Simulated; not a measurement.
`C[Si](N)(N)Cl` + `CC` → `CC[Si](N)(N)Cl` + CH₄  (formal exchange of groups at the Si–C bond)

Calculated with an electronic-structure code (gas phase, PBE0-D4/def2-TZVP geometries, no zero-point term in ΔE). CCSD(T)/CBS is the MP2 limit (def2-TZVPP, def2-QZVPP) plus CCSD(T) − MP2 in def2-TZVPP, frozen cores. This one scheme is used for every species. Functionals use def2-TZVPP. B3LYP here is the variant with VWN-RPA as its local correlation; programs differ in this. Each species was taken in one conformer, which may not be the lowest.

```tsv
level	ΔE (kJ/mol)	difference from CCSD(T)/CBS
PBE-D4	0.4	-0.6
r2SCAN-D4	1.6	0.6
PBE0-D4	1.2	0.2
B3LYP-D4	0.4	-0.6
ωB97X-V	1.6	0.6
ωB97M-V	1.0	0.0
B2PLYP	4.3	3.3
PBE	4.7	3.7
r2SCAN	3.2	2.2
PBE0	5.3	4.3
B3LYP	7.1	6.1
HF/def2-TZVPP	9.8	8.8
MP2/def2-TZVPP	-0.3	-1.3
SCS-MP2/def2-TZVPP	1.7	0.7
CCSD/def2-TZVPP	2.6	1.6
CCSD(T)/def2-TZVPP	1.0	0.0
HF/def2-QZVPP	10.1	9.1
MP2/def2-QZVPP	-0.1	-1.1
SCS-MP2/def2-QZVPP	1.9	0.9
HF/CBS(def2)	10.2	9.2
MP2/CBS(def2)	-0.2	-1.2
CCSD/CBS(def2)	2.7	1.7
CCSD(T)/CBS	1.0	0
```

Largest T1 diagnostic among the species: 0.009.

The D4 term adds −6.7 kJ/mol with B3LYP and −4.0 kJ/mol with PBE0; it sums over pairs of atoms, weighted by their polarisabilities, and B3LYP, whose exchange is more repulsive, gets the larger term. In def2-TZVPP, CCSD(T) changes the Hartree–Fock value by −8.8 kJ/mol (the triples alone add −1.6 kJ/mol) and MP2 changes it by −10.0 kJ/mol.

CCSD(T)/CBS has its own doubt, a few kJ/mol and more with outer-core shells, so smaller differences from it don't rank the levels.

Wall-clock times of runs on species here (5 to 12 atoms): B97M-V/def2-TZVPP single point (3 runs), 1 to 10 s each on 2 to 4 threads; CCSD(T)/def2-QZVPP single point (2 runs), 4.8 s to 4.8 min each on 2 threads. The processor was Arm Neoverse V2 (where recorded). Some hosts were shared, so the times are rough. The program was a development build.
